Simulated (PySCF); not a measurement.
Intended: C6H9FO, singlet, at a GFN2-xTB geometry, CCSD/STO-3G run with PySCF.

The PySCF input:
```python
from pyscf import gto, scf, cc

mol = gto.M(
    atom='''
C     2.226637    0.910633    0.518307
C     1.084620    0.304703    0.250074
C     0.796749   -0.599825   -0.913205
C    -0.594963   -1.184003   -0.641043
O    -1.236344   -1.462833   -1.860075
C    -1.289654   -0.095549    0.192617
C    -0.172941    0.447181    1.078751
F    -0.404785    1.757068    1.445029
H     3.091529    0.788779   -0.110356
H     2.328743    1.563369    1.367853
H     0.744831   -0.024375   -1.840261
H     1.554710   -1.370884   -1.040438
H    -0.506350   -2.103953   -0.039906
H    -2.126103   -1.786536   -1.684893
H    -2.141390   -0.466934    0.761433
H    -1.625843    0.702173   -0.472841
H    -0.088996   -0.111420    2.021746
''',
    basis='sto-3g',
    charge=0,
    spin=2,
    verbose=4,
)

mf = scf.UHF(mol)
mf.kernel()

mycc = cc.CCSD(mf)
mycc.kernel()
print('E(CCSD) = %.10f' % mycc.e_tot)
mf.analyze()
```

It wrote (shortened):

```
PySCF version 2.14.0

[INPUT] verbose = 4
[INPUT] num. atoms = 17
[INPUT] num. electrons = 62
[INPUT] charge = 0
[INPUT] spin (= nelec alpha-beta = 2S) = 2
[INPUT] symmetry False subgroup None
[INPUT] Mole.unit = angstrom
[INPUT] Symbol           X                Y                Z      unit          X                Y                Z       unit  Magmom
[...]
nuclear repulsion = 387.801530063785
number of shells = 33
number of NR pGTOs = 147
number of NR cGTOs = 49
basis = sto-3g
ecp = {}

******** <class 'pyscf.scf.uhf.UHF'> ********
method = UHF
initial guess = minao
damping factor = 0
level_shift factor = 0
DIIS = <class 'pyscf.scf.diis.CDIIS'>
diis_start_cycle = 1
diis_space = 8
diis_damp = 0
SCF conv_tol = 1e-09
SCF conv_tol_grad = None
SCF max_cycles = 50
direct_scf = True
direct_scf_tol = 1e-13
number electrons alpha = 32  beta = 30
Set gradient conv threshold to 3.16228e-05
init E= -403.411658807474

cycle= 1 E= -401.187408763531  delta_E= 2.22  |g|= 0.454  |ddm|= 3.77
cycle= 2 E= -401.377431726407  delta_E= -0.19  |g|= 0.14  |ddm|= 0.844
cycle= 3 E= -401.396123669119  delta_E= -0.0187  |g|= 0.0474  |ddm|= 0.243
cycle= 4 E= -401.399862091521  delta_E= -0.00374  |g|= 0.0137  |ddm|= 0.132
cycle= 5 E= -401.400175592085  delta_E= -0.000314  |g|= 0.00576  |ddm|= 0.0355
cycle= 6 E= -401.400238667315  delta_E= -6.31e-05  |g|= 0.00179  |ddm|= 0.0193
cycle= 7 E= -401.400245110117  delta_E= -6.44e-06  |g|= 0.000644  |ddm|= 0.00614
cycle= 8 E= -401.4002459203  delta_E= -8.1e-07  |g|= 0.000345  |ddm|= 0.00183
cycle= 9 E= -401.400246223077  delta_E= -3.03e-07  |g|= 0.000115  |ddm|= 0.00141
cycle= 10 E= -401.400246256789  delta_E= -3.37e-08  |g|= 3.08e-05  |ddm|= 0.00053
cycle= 11 E= -401.400246258717  delta_E= -1.93e-09  |g|= 1.22e-05  |ddm|= 0.000107
cycle= 12 E= -401.400246259024  delta_E= -3.06e-10  |g|= 5.23e-06  |ddm|= 3.98e-05
Extra cycle  E= -401.400246259061  delta_E= -3.67e-11  |g|= 3.48e-06  |ddm|= 8.85e-06
converged SCF energy = -401.400246259061  <S^2> = 2.0231767  2S+1 = 3.0154115

******** <class 'pyscf.cc.uccsd.UCCSD'> ********
CC2 = 0
CCSD nocc = (np.int64(32), np.int64(30)), nmo = (49, 49)
max_cycle = 50
direct = 0
conv_tol = 1e-07
conv_tol_normt = 1e-06
diis_space = 6
diis_start_cycle = 0
diis_start_energy_diff = 1e+09
Init t2, MP2 energy = -0.311064740304636
Init E_corr(UCCSD) = -0.31106474031527
cycle = 1  E_corr(UCCSD) = -0.376340085724086  dE = -0.0652753454  norm(t1,t2) = 0.0988935
[...]
E(UCCSD) = -401.8114694595732  E_corr = -0.411223200512737
E(CCSD) = -401.8114694596
Total Energy =                        -401.400246259060509
[...]
spin_pop of  6 C 2py      -0.02176
spin_pop of  6 C 2pz      -0.02774
spin_pop of  7 F 1s       -0.00000
spin_pop of  7 F 2s       -0.00043
spin_pop of  7 F 2px       0.00177
spin_pop of  7 F 2py       0.02975
spin_pop of  7 F 2pz       0.00248
spin_pop of  8 H 1s       -0.06597
spin_pop of  9 H 1s       -0.06604
spin_pop of  10 H 1s        0.04864
spin_pop of  11 H 1s        0.03028
spin_pop of  12 H 1s       -0.00115
spin_pop of  13 H 1s       -0.00011
spin_pop of  14 H 1s       -0.00149
spin_pop of  15 H 1s       -0.00137
spin_pop of  16 H 1s        0.04209
 ** Mulliken Spin Density (per atom)  **
spin density of  0 C =      1.12839
spin density of  1 C =      1.05760
spin density of  2 C =     -0.11195
spin density of  3 C =      0.00854
spin density of  4 O =     -0.00142
spin density of  5 C =      0.01210
spin density of  6 C =     -0.11169
spin density of  7 F =      0.03357
spin density of  8 H =     -0.06597
spin density of  9 H =     -0.06604
spin density of  10 H =      0.04864
spin density of  11 H =      0.03028
spin density of  12 H =     -0.00115
spin density of  13 H =     -0.00011
spin density of  14 H =     -0.00149
spin density of  15 H =     -0.00137
spin density of  16 H =      0.04209
 ** Mulliken pop alpha/beta on meta-lowdin orthogonal AOs **
 ** Mulliken pop       alpha | beta **
In total            32.00000 | 30.00000
 ** Mulliken atomic charges   ( Nelec_alpha | Nelec_beta ) **
charge of  0C =     -0.07526  (     3.60183      2.47343 )
charge of  1C =      0.00089  (     3.52836      2.47075 )
charge of  2C =     -0.06220  (     2.97512      3.08708 )
charge of  3C =      0.09460  (     2.95697      2.94843 )
charge of  4O =     -0.22777  (     4.11318      4.11459 )
charge of  5C =     -0.08453  (     3.04832      3.03622 )
charge of  6C =      0.10010  (     2.89410      3.00580 )
charge of  7F =     -0.13186  (     4.58271      4.54915 )
charge of  8H =      0.03821  (     0.44791      0.51388 )
charge of  9H =      0.04070  (     0.44663      0.51267 )
charge of  10H =      0.04067  (     0.50399      0.45535 )
charge of  11H =      0.03401  (     0.49813      0.46785 )
charge of  12H =      0.01141  (     0.49372      0.49487 )
charge of  13H =      0.13235  (     0.43377      0.43388 )
charge of  14H =      0.02994  (     0.48428      0.48578 )
charge of  15H =      0.04038  (     0.47913      0.48050 )
charge of  16H =      0.01837  (     0.51186      0.46977 )
Dipole moment(X, Y, Z, Debye): -0.35055, -1.21733,  0.71526
```

Task: Why isn't this the intended calculation, and what should change?

Result: The spin was typed as 2, another state of the same parity. The run ends without an error, but with the wrong result: -401.81147 Eh against -401.99903 Eh for the correct input (117.7 kcal/mol). Signs: electrons (alpha, beta) 32, 30 in place of 31, 31; <S^2> 2.02 in place of 0.00. Mend: spin=0.
```diff
     charge=0,
-    spin=2,
+    spin=0,
 )
-mf = scf.UHF(mol)
+mf = scf.RHF(mol)
 mf.kernel()
```
